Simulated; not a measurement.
Species: Eu+. Configuration: [Kr] 4d10 4f7 5s2 5p5.5 6s1 7s0.5 (fractional occupations, a model configuration). Calculated with a radial shooting solver on a logarithmic mesh with Libxc functionals: scalar-relativistic Kohn-Sham, LDA (Slater exchange, Perdew-Zunger correlation), spin-unpolarised, spherical densities, finite nucleus; Fermi nuclear charge, rms radius 5.1115 fm.

Normalised radial functions P(r) = r R(r), r in bohr:

r,4d,5s,5p
0.002129,0.0001,0.0752,0.0033
0.002518,0.0001,0.0849,0.0044
0.002955,0.0002,0.0948,0.0058
0.003496,0.0003,0.1058,0.0077
0.004102,0.0004,0.1166,0.0101
0.004852,0.0006,0.1278,0.0134
0.005694,0.0010,0.1381,0.0174
0.006736,0.0015,0.1475,0.0230
0.007905,0.0024,0.1545,0.0298
0.009351,0.0037,0.1584,0.0389
0.01097,0.0057,0.1576,0.0497
0.01298,0.0089,0.1503,0.0638
0.01523,0.0135,0.1356,0.0800
0.01802,0.0208,0.1103,0.1001
0.02115,0.0312,0.0757,0.1219
0.02502,0.0472,0.0280,0.1468
0.02959,0.0705,-0.0301,0.1721
0.03473,0.1018,-0.0920,0.1940
0.04108,0.1471,-0.1575,0.2107
0.04821,0.2048,-0.2115,0.2158
0.05702,0.2826,-0.2474,0.2036
0.06692,0.3735,-0.2493,0.1700
0.07916,0.4833,-0.2061,0.1076
0.0929,0.5936,-0.1179,0.0230
0.1099,0.6997,0.0169,-0.0847
0.129,0.7695,0.1638,-0.1895
0.1525,0.7808,0.2990,-0.2770
0.179,0.7043,0.3656,-0.3111
0.2118,0.5104,0.3300,-0.2705
0.2485,0.2145,0.1822,-0.1508
0.294,-0.1877,-0.0648,0.0425
0.345,-0.6054,-0.3194,0.2466
0.4081,-1.0022,-0.5078,0.4141
0.4789,-1.2667,-0.5294,0.4665
0.5665,-1.3732,-0.3497,0.3710
0.6648,-1.3063,-0.0205,0.1447
0.7864,-1.0994,0.3936,-0.1806
0.9303,-0.8213,0.7564,-0.5129
1.092,-0.5558,0.9652,-0.7611
1.291,-0.3255,1.0038,-0.8976
1.515,-0.1717,0.8903,-0.8970
1.793,-0.0753,0.6776,-0.7830
2.104,-0.0292,0.4557,-0.6108
2.489,-0.0089,0.2588,-0.4155
2.92,-0.0023,0.1296,-0.2542
3.455,-0.0004,0.0524,-0.1315
4.054,-0.0001,0.0182,-0.0602
4.796,0.0000,0.0047,-0.0219
5.628,0.0000,0.0010,-0.0068
6.657,0.0000,0.0001,-0.0016
7.813,0.0000,0.0000,-0.0003
9.242,0.0000,0.0000,0.0000
10.85,0.0000,0.0000,0.0000
12.83,0.0000,0.0000,0.0000
15.06,0.0000,0.0000,0.0000
17.81,0.0000,0.0000,0.0000
20.9,0.0000,0.0000,0.0000
24.72,0.0000,0.0000,0.0000

4d: eigenvalue -145.11 eV, 1 radial node at r = 0.273 bohr, <r> = 0.655 bohr, 90 % of the charge inside 0.985 bohr. 5s: eigenvalue -55.154 eV, 4 radial nodes at r = 0.0272, 0.108, 0.282, 0.671 bohr, <r> = 1.37 bohr, 90 % of the charge inside 1.98 bohr. 5p: eigenvalue -33.984 eV, 3 radial nodes at r = 0.0965, 0.284, 0.719 bohr, <r> = 1.61 bohr, 90 % of the charge inside 2.36 bohr.

Cost: the calculation behind this took 0.13 s (wall time) on one thread (processor not recorded).
